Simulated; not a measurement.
Reactions of `[SiH3][O][AlH][Br]`.

Gas-phase electronic energies from the program, PBE0-D4/def2-TZVP geometries. CCSD(T)/CBS adds triple-zeta CCSD(T) − MP2 to the extrapolated MP2 energy (def2 sets, frozen cores). This one scheme is used for every species, atoms too. Open shells (•) are unrestricted, without spin–orbit coupling. Spin–orbit coupling would lower the free atoms: a little for F. def2 core potentials past Kr. For Br, Ge, I outer-core shells are correlated without core-valence functions, so the limit isn't a true one: a few kJ/mol of doubt a bond, and 10 to 20 or more in all where bonds break to atoms. Scalar relativity is left out up to krypton. Each species was taken in one conformer, which may not be the lowest.

```tsv
reaction	MP2/CBS(def2) (eV)
`[SiH3][O][AlH][Br]` + `CC(Cl)I` → `[SiH3]C(Cl)I` + `C[O][AlH][Br]`	1.97
`[SiH3][O][AlH][Br]` + `[SiH3][O][GeH3]` → `[SiH3][O][AlH][O][SiH3]` + `[GeH3][Br]`	-0.42
`[SiH3][O][AlH][Br]` + `C[SiH2]CC=S` → `[SiH3][SiH2]CC=S` + `C[O][AlH][Br]`	2.27
`[SiH3][O][AlH][Br]` + `[CH3]`• → `[SiH3][O][Al][Br]`• + CH₄	-1.15
`[SiH3][O][AlH][Br]` + `[SiH3]`• → `[SiH3][O][Al][Br]`• + SiH₄	-0.40
`[SiH3][O][AlH][Br]` + F• → `[SiH3][O][Al][Br]`• + H–F	-2.65
`[SiH3][O][AlH][Br]` + `CCCI` → `C[CH2][AlH][Br]` + `[SiH3]OCI`	2.45
`[SiH3][O][AlH][Br]` + fluoromethane → `F[CH2][AlH][O][SiH3]` + HBr	2.09
`[SiH3][O][AlH][Br]` + CH₄ → `[CH3][AlH][O][SiH3]` + HBr	1.85
`[SiH3][O][AlH][Br]` + `COB(Cl)Cl` → `C[O][AlH][Br]` + `[SiH3]OB(Cl)Cl`	0.28
```

Give the CCSD(T)/CBS values in the same order. (Estimate.)

The calculation gave: 1.90, -0.42, 2.13, -1.04, -0.36, -2.32, 2.37, 2.01, 1.80, 0.27 eV.

Largest T1 diagnostic: 0.016, for `[SiH3][SiH2]CC=S`.

Wall-clock times of runs on species here (2 to 13 atoms): PBE0-D4/def2-TZVP relaxation (24 runs), 0.76 s to 3 min each; PBE0-D4/def2-TZVP vibrational analysis (20 runs), 1.2 s to 3.9 min each. They ran on 2 to 4 threads of various AMD EPYC and Arm Neoverse processors (where recorded). Some hosts were shared, and the program was a development build.
